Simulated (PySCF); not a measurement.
**AsAt⁺: from constants to spectrum**

ROHF-CCSD(T) constants of AsAt⁺, ²Π (doublet), unpaired electrons π ↑ (basis As cc-pVDZ-PP with ECP10, At cc-pVDZ-PP with ECP60; scalar-relativistic core potentials; PySCF 2.14; masses 74.9216 and 209.9871 u):

| Property | Result |
| --- | --- |
| ωe | 254.8 cm⁻¹ |
| ωexe | 0.777 cm⁻¹ |
| Be | 0.048141 cm⁻¹ |
| αe | 0.000153 cm⁻¹ |
| D (centrifugal) | 6.87e-09 cm⁻¹ |

Problem. Give the vibrational terms G(v) and spacings up to v = 6.

Solution. G(v) = ωe(v+½) − ωexe(v+½)².

| v | G(v) (cm⁻¹) | G(v) − G(v−1) | Bv (cm⁻¹) |
| --- | --- | --- | --- |
| 0 | 127.2 |  | 0.04806 |
| 1 | 380.5 | 253.2 | 0.04791 |
| 2 | 632.1 | 251.7 | 0.04776 |
| 3 | 882.3 | 250.1 | 0.04761 |
| 4 | 1130.9 | 248.6 | 0.04745 |
| 5 | 1377.9 | 247.0 | 0.04730 |
| 6 | 1623.4 | 245.5 | 0.04715 |

Correlated steps freeze 8 core orbitals. These are scalar-relativistic numbers at best; spin–orbit coupling would shift them, the dissociation energy most. The state was picked by a PBE0 search and need not be the measured ground state.
